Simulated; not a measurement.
Sr+, configuration [Kr] 5s1. Calculated with a radial shooting solver on a logarithmic mesh with Libxc functionals: Dirac Kohn-Sham, LDA (Slater exchange, Perdew-Wang correlation), spin-unpolarised, spherical densities, point nucleus; speed of light set to 274.072 atomic units (2 times the physical value, a model run).

Normalised radial functions P(r) = r R(r) (large component), r in bohr:

r           4p3/2
0.00236    0.0011
0.003147   0.0020
0.004198   0.0035
0.005644   0.0061
0.007527   0.0104
0.01004    0.0176
0.0135     0.0298
0.018      0.0486
0.02401    0.0769
0.03228    0.1184
0.04306    0.1704
0.05789    0.2289
0.07721    0.2724
0.103      0.2706
0.1385     0.1823
0.1847    -0.0052
0.2463    -0.2490
0.3311    -0.4299
0.4417    -0.3874
0.5891    -0.0741
0.792      0.4070
1.056      0.7877
1.409      0.8865
1.894      0.6923
2.526      0.3895
3.37       0.1530
4.53       0.0372
6.042      0.0053
8.059      0.0003
10.84      0.0000

4p3/2: eigenvalue -29.147 eV, 2 radial nodes at r = 0.183, 0.619 bohr, <r> = 1.57 bohr, 90 % of the charge inside 2.35 bohr.

Timing: the run behind this took 0.14 s of wall time on one thread (processor not recorded).
